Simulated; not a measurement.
Gas-phase electronic energies from the program, PBE0-D4/def2-TZVP geometries. CBS: MP2 limit from def2 TZ/QZ plus the TZ coupled-cluster correction, frozen cores. This one scheme is used for every species. Functionals use def2-TZVPP. One conformer a species, not always the lowest.

`C=C[SiH2][SiH](F)F` + `S[SiH](Cl)Cl` → `C=C[SiH2]S[SiH](Cl)Cl` + `F[SiH2]F`  (cleavage of the Si–Si bond)

`C=C[SiH2][SiH](F)F`:

```xyz
12

C    -1.428   -0.172   -1.855
C    -0.193   -0.059   -1.375
Si    0.365   -0.865    0.205
Si    0.804    0.800    1.798
F     1.433    0.165    3.119
F     1.892    1.809    1.208
H    -1.738    0.327   -2.769
H    -2.185   -0.772   -1.358
H     0.520    0.556   -1.921
H     1.608   -1.659    0.008
H    -0.717   -1.748    0.721
H    -0.360    1.617    2.219
```

`S[SiH](Cl)Cl`:

Z-matrix (Å, degrees):
```
Si
Cl 1 2.036
Cl 1 2.042 2 110.0
S 1 2.113 2 105.8 3 121.1
H 1 1.474 2 109.1 3 -116.8
H 4 1.346 1 92.9 2 -178.6
```

`C=C[SiH2]S[SiH](Cl)Cl`:

Z-matrix (Å, degrees):
```
Si
C 1 1.848
S 1 2.160 2 112.5
H 1 1.483 2 109.4 3 -122.8
H 1 1.484 2 112.5 3 114.0
C 2 1.330 1 121.6 3 120.0
H 2 1.088 1 119.4 3 -59.6
Si 3 2.105 1 102.1 2 -51.2
H 6 1.086 2 121.7 1 -0.7
H 6 1.086 2 122.1 1 179.8
Cl 8 2.046 3 112.3 1 -43.0
Cl 8 2.044 3 112.6 1 78.8
H 8 1.473 3 107.8 1 -162.5
```

`F[SiH2]F`:

```xyz
5

F    -0.437   -1.288    0.753
Si   -0.006    0.050    0.019
F     0.625   -0.341   -1.382
H    -1.213    0.862   -0.221
H     1.030    0.716    0.830
```

```tsv
level	ΔE (kJ/mol)
PBE-D4	-71.6
PBE0-D4	-78.1
PBE	-61.4
MP2/CBS(def2)	-102.7
```

Q: What does CCSD(T)/CBS give? (An estimate is asked.)

A: The calculation gave: -87.3 kJ/mol. The listed levels differ from it by 15.7, 9.2, 25.9, -15.4 kJ/mol.

Largest T1 diagnostic among the species: 0.013.

From PBE to PBE0 (25 % exact exchange), in def2-TZVPP and without D4, ΔE moves by −7.1 kJ/mol. In def2-TZVPP, CCSD(T) changes the Hartree–Fock value by −5.2 kJ/mol (the triples alone add −2.7 kJ/mol) and MP2 changes it by −20.6 kJ/mol. The D4 term adds −16.2 kJ/mol with B3LYP and −9.6 kJ/mol with PBE0; it sums over pairs of atoms, weighted by their polarisabilities, and B3LYP, whose exchange is more repulsive, gets the larger term.

B3LYP here is the variant with VWN-RPA as its local correlation; programs differ in this.

CCSD(T)/CBS has its own doubt, a few kJ/mol and more with outer-core shells, so smaller differences from it don't rank the levels.

Wall times of runs on species here (5 to 13 atoms): PBE-D4/def2-TZVPP single point (4 runs), 0.55 to 3.4 s each on 2 to 4 threads, plus one NVIDIA H100 GPU for 2 of the runs; PBE0-D4/def2-TZVPP single point (4 runs), 0.6 to 3.5 s each on 2 to 4 threads, plus one NVIDIA H100 GPU for 2 of the runs; CCSD(T)/def2-TZVPP single point (4 runs), 1.7 to 34 s each on 2 to 4 threads, plus one NVIDIA H100 GPU for 2 of the runs; PBE0-D4/def2-TZVP relaxation (4 runs), 2.6 to 24 s each on 2 to 4 threads, plus one NVIDIA H100 GPU for 2 of the runs; PBE0-D4/def2-TZVP vibrational analysis (2 runs), 4.1 to 68 s each on 2 to 4 threads. They ran on AMD EPYC 7R13 or Arm Neoverse V2 (where recorded). Some hosts and some GPUs were shared, and the program was a development build.
